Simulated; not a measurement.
Reactions of CH$_{3}$ClFIn, SMILES `[CH3][In]([F])[Cl]`.

Calculated with an electronic-structure code (gas phase, PBE0-D4/def2-TZVP geometries, no zero-point term in ΔE). CCSD(T)/CBS adds triple-zeta CCSD(T) − MP2 to the extrapolated MP2 energy (def2 sets, frozen cores). This one scheme is used for every species, atoms too. Functionals use def2-TZVPP. Open shells (•) are unrestricted, without spin–orbit coupling. Spin–orbit coupling would lower the free atoms: a little for C, Cl, F; strongly for In. Elements past krypton have def2 core potentials. Bonds to In, Mo, Se are less sure, by a few kJ/mol each and by 10 to 20 or more in all where they break to atoms, as the def2 sets lack core-valence functions. Scalar relativity is left out up to krypton. One conformer a species, not always the lowest.

```
                                                                                                             reaction  PBE-D4 (kcal/mol)  ωB97X-V (kcal/mol)  B2PLYP (kcal/mol)  PBE0-D4 (kcal/mol)
                                                            `[CH3][In]([F])[Cl]` → `[CH2]` (triplet) + `[F][InH][Cl]`              113.9               114.0              110.9               111.4
`[CH3][In]([F])[Cl]` + `C[O][Mo]([OH])([F])([F])([F])[F]` → `[CH3][In]([F])[F]` + `C[O][Mo]([OH])([F])([F])([F])[Cl]`               16.2                19.6               16.8                18.1
                                                                    `[CH3][In]([F])[Cl]` → C• + Cl• + F• + 3 H• + In•              551.4               546.7              535.1               541.3
                                                                         `[CH3][In]([F])[Cl]` → F• + `[CH3][In][Cl]`•              114.2               115.2              110.9               109.0
                                                            `[CH3][In]([F])[Cl]` + H₂Se → `[CH3][In]([F])[SeH]` + HCl                0.3                 2.2                1.4                 0.6
                                      `[CH3][In]([F])[Cl]` + `CC(C)(C)O[Si]O` → `C[C](C)(C)[In]([F])[Cl]` + `CO[Si]O`               10.1                12.7               11.0                11.5
                                                             `[CH3][In]([F])[Cl]` + H₂S → `[CH3][In]([SH])[Cl]` + H–F               -7.1                -5.3               -5.9                -8.8
```

(1) Give the CCSD(T)/CBS values in the same order. (Best estimate.)

Largest T1 diagnostic: 0.025, for `C[O][Mo]([OH])([F])([F])([F])[Cl]`.

Answers

(1) The calculation gave: 113.4, 15.6, 547.7, 116.4, 0.5, 10.5, -8.1 kcal/mol.

Wall times of runs on species here (2 to 17 atoms): PBE-D4/def2-TZVPP single point (16 runs), 0.2 to 15 s each on 2 to 4 threads, plus one NVIDIA H100 GPU for 4 of the runs; wB97X-V/def2-TZVPP single point (16 runs), 0.4 to 14 s each on 2 to 4 threads, plus one NVIDIA H100 GPU for 4 of the runs; CCSD(T)/def2-TZVPP single point (16 runs), 0.25 s to 3.1 min each on 2 to 4 threads, plus one NVIDIA H100 GPU for 4 of the runs; PBE0-D4/def2-TZVP vibrational analysis (15 runs), 1.2 s to 3.5 min each on 2 to 4 threads, plus one NVIDIA H100 GPU for 3 of the runs. They ran on AMD EPYC 7R13 or Arm Neoverse V1 (where recorded). Some hosts and some GPUs were shared, and the program was a development build.
